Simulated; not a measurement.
PBE against PBE0 for [YF3]+, multiplicity 2. Each level is taken at its own relaxed geometries (where no basis is named, def2-TZVP with def2 ECPs; DFT functionals carry a dispersion term only where D3 is named).

The structure compared is the lowest at PBE0 among those that both levels reach and that pass the checks made (modes over 15 cm⁻¹, clear bonding, no singlet with degenerate open orbitals and, where defined, T1 under 0.022 for singlets or 0.03 for open shells and <S²> within 0.1 of the pure value). Its geometry at PBE0:

```xyz
4

Y      0.1047    -0.0719    -0.8091
F     -1.1822    -0.7696     0.6814
F      0.3094     1.8192    -0.8250
F      0.7681    -0.9777     0.9527
```
Charge +1, spin multiplicity 2.

```tsv
quantity	PBE	PBE0	PBE − PBE0
shortest F–Y bond (Å)	1.915	1.902	+0.013
longest F–Y bond (Å)	2.103	2.089	+0.014
highest mode (cm⁻¹)	670	692	-22
harmonic zero-point energy (kcal/mol)	2.90	3.00	-0.09
```

The ab initio and DFT runs are unrestricted. Only some starts were tried; other isomers or loose complexes may lie lower. Modes are matched by rank, not by symmetry. 

PBE0 is itself an approximate functional, so these are differences between two approximations. Differences are taken before rounding.
Like structures have the same bonds, angles within 12° and torsions within 30°; open shells and d-metal species must also agree within 0.045 Å and 12 % in the top mode, and such a diatomic may not be both longer by over 0.015 Å and stiffer by over 3 % at one level, to screen out the grossest mismatches of electronic state.
Spin–orbit coupling is left out, which matters for heavy atoms. The multiplicity was held at 2; other spin states were not compared, and one may lie lower.
Bonds are judged by distance (1.2 times the sum of covalent radii, 1.32 for bridging hydrogen, 1.5 where pieces are held stiffly; atoms across a flat four-ring of two O, N, S or halogen bridges, and doubly bridged s-block atoms, are not joined).
